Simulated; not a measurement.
Task: Coulomb parameter of the 6d shell of neutral hassium in the model configuration [Rn] 5f14 6d7 7s1, as a second difference U = [E(n + 0.5) + E(n - 0.5) - 2 E(n)] / (0.5)^2 with all orbitals relaxed. "Bare": the charge of the atom changes with n. "Screened": the 7s shell takes up the change at fixed total charge, which measures U(6d,6d) + U(7s,7s) - 2 U(6d,7s). Calculated with a radial shooting solver on a logarithmic mesh with Libxc functionals: scalar-relativistic Kohn-Sham, SCAN, spin-unpolarised, spherical densities, finite nucleus; meta-GGA in the generalised Kohn-Sham scheme; Fermi nuclear charge, rms radius 5.97 fm (estimated from 0.836 A^(1/3) + 0.57 fm). Estimate both.

Result: U(bare) = 7.903 eV, U(screened by 7s) = 0.159 eV, against the Slater integral F0(6d,6d) = 11.656 eV with frozen orbitals. The step up makes a negative ion, whose loosely bound charge lowers the bare value.

Time and hardware: 5 timed runs behind this took 0.13 s of wall time each, on one thread (processor not recorded).
